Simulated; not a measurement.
Reaction (redistribution): `C=C[Si](O)([SiH3])[SiH3]` + `S[SiH2][SnH3]` → `O[Si]([SiH3])([SiH3])S` + `C=C[SiH2][SnH3]`

Gas-phase electronic energies from the program, PBE0-D4/def2-TZVP geometries. CCSD(T)/CBS adds triple-zeta CCSD(T) − MP2 to the extrapolated MP2 energy (def2 sets, frozen cores). Functionals use def2-TZVPP. B3LYP here is the variant with VWN-RPA as its local correlation; programs differ in this. Elements past krypton have def2 core potentials. For Sn outer-core shells are correlated without core-valence functions, which leaves a few kJ/mol of doubt a bond. Each species was taken in one conformer, which may not be the lowest.

**Question.** Is it downhill or uphill in electronic energy at CCSD(T)/CBS, and by how much? (Estimate.)

**Answer.** The program gave: Downhill: ΔE = -0.13 eV.

**Question.** What do these levels give: PBE-D4, PBE0-D4, B3LYP-D4, ωB97X-V, ωB97M-V, r2SCAN, PBE0, B3LYP, SCS-MP2/def2-TZVPP, CCSD/def2-TZVPP, CCSD(T)/def2-TZVPP, CCSD/CBS(def2)? (Best estimate.)

**Answer.** The program gave: PBE-D4 -0.13, PBE0-D4 -0.12, B3LYP-D4 -0.13, ωB97X-V -0.12, ωB97M-V -0.13, r2SCAN -0.12, PBE0 -0.12, B3LYP -0.12, SCS-MP2/def2-TZVPP -0.13, CCSD/def2-TZVPP -0.11, CCSD(T)/def2-TZVPP -0.12, CCSD/CBS(def2) -0.12 eV.

Largest T1 diagnostic among the species: 0.013.

Wall times of runs on species here: PBE0-D4/def2-TZVP vibrational analysis (2 runs), 2.3 to 2.7 min each. They ran on 2 threads of Arm Neoverse V1 (where recorded), plus one NVIDIA H100 GPU for one of the runs. Some shared hosts and GPUs; development build.
